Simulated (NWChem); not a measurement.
# AlH₅O₃; SMILES of its parts O.[OH][AlH][OH]

```xyz
9

Al     0.2228    -0.0585    -0.4492
H      0.4768    -0.2638    -2.0027
O     -0.1376    -1.4354     0.5460
H      0.2277    -2.3148     0.4545
O      0.8999     1.3262     0.3514
H      1.7568     1.7184     0.1872
O     -1.5617     0.6517     0.0330
H     -1.2581     1.4129     0.5600
H     -1.8142    -0.0448     0.6654
```
Atoms are numbered in this order, from 1.

Computed with NWChem. Coordinates come from a PBE0/def2-SVP optimisation. B3LYP is NWChem's, with the RPA form of VWN correlation. Atomic charges in e: unrestrained fits to the electrostatic potential beside Mulliken populations; buried atoms are poorly determined by the fit.

Question: Estimate the computed values for B3LYP/def2-SVP. Quantities: ESP Al1; Mulliken Al1; ESP O3; Mulliken O3; ESP O5; Mulliken O5; ESP O7; Mulliken O7; relative RMS misfit of the potential (%).

Answer: 
```
Property                                  Result
----------------------------------------  ------
ESP Al1                                     0.97
Mulliken Al1                                0.68
ESP O3                                     -0.83
Mulliken O3                                -0.51
ESP O5                                     -0.82
Mulliken O5                                -0.51
ESP O7                                     -0.62
Mulliken O7                                -0.21
relative RMS misfit of the potential (%)      22
```
